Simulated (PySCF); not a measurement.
ammonium with 1 NH3 (H7N2), SMILES N.[NH4+] (of its parts, which are bonded in the computed structure), charge +1, multiplicity 1.

Coordinates come from a PBE0-D3(BJ)/def2-TZVP optimisation. A frequency run showed that this geometry is not a minimum.

The numbers are results of TDA-PBE/def2-SVPD in PySCF, not measurements.

Vertical excitations; the highest root listed may be one member of a degenerate set. The molecule is in vacuum. State labels are in the subgroup C2.

Computed excitation energies, oscillator strengths and character:
| state | symmetry | energy (eV) | λ (nm) | f | main pairs |
|---|---|---|---|---|---|
| S1 | B | 7.93 | 156 | 0.108 | HOMO→LUMO 100 % |
| S2 | A | 8.97 | 138 | 0.000 | HOMO→LUMO+1 99 % |
| S3 | A | 10.25 | 121 | 0.000 | HOMO→LUMO+2 (degenerate set) |
| S4 | B | 10.25 | 121 | 0.000 | HOMO→LUMO+3 (degenerate set) |
| S5 | A | 10.50 | 118 | 0.028 | HOMO→LUMO+4 (degenerate set) |
| S6 | B | 10.50 | 118 | 0.028 | HOMO→LUMO+5 (degenerate set) |
| S7 | A | 11.19 | 111 | 0.000 | HOMO→LUMO+6 (degenerate set) |
| S8 | B | 11.20 | 111 | 0.000 | HOMO→LUMO+7 (degenerate set) |
| S9 | B | 11.39 | 109 | 0.384 | HOMO→LUMO+8 99 % |
| S10 | A | 12.04 | 103 | 0.015 | HOMO→LUMO+9 100 % |
| T1 | B | 7.61 | 163 | 0 | HOMO→LUMO 100 % |
| T2 | A | 8.58 | 144 | 0 | HOMO→LUMO+1 100 % |
| T3 | A | 9.96 | 124 | 0 | HOMO→LUMO+2 (degenerate set) |
| T4 | B | 9.96 | 124 | 0 | HOMO→LUMO+3 (degenerate set) |
Triplets are in the Tamm–Dancoff approximation.
